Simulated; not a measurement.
Values are calculated unless marked as measured or tabulated.
The hassium ion Hs6+, 102 electrons, occupied as [Rn] 5f14 6d2. Level of theory: Dirac Kohn-Sham, PBE, spin-unpolarised, spherical densities, finite nucleus; open shells fill j = l - 1/2 first; Fermi nuclear charge, rms radius 5.97 fm (estimated from 0.836 A^(1/3) + 0.57 fm) (a radial shooting solver on a logarithmic mesh with Libxc functionals).

Spin-orbit splittings of the eigenvalues, e(l+1/2) - e(l-1/2), with zeta = 2 splitting/(2l+1) and mean radii in bohr:

shell  occ.  splitting (eV)  zeta (eV)  <r> j=l-1/2  <r> j=l+1/2
2p        6            8832       5888      0.03386      0.04655
3p        6            2117       1411       0.1056       0.1282
3d       10           378.3      151.3       0.1095       0.1158
4p        6           594.1      396.1       0.2404       0.2822
4d       10           99.63      39.85       0.2741       0.2855
4f       14           28.84      8.241       0.2655       0.2708
5p        6           164.6      109.7       0.4980       0.5823
5d       10           23.77      9.509       0.6222       0.6487
5f       14           4.541      1.297       0.7865       0.8056
6p        6           32.12      21.41        1.096        1.310
6d        2           3.139      1.256        1.611        1.681

The calculation behind this took 0.21 s (wall time) on one thread (processor not recorded).
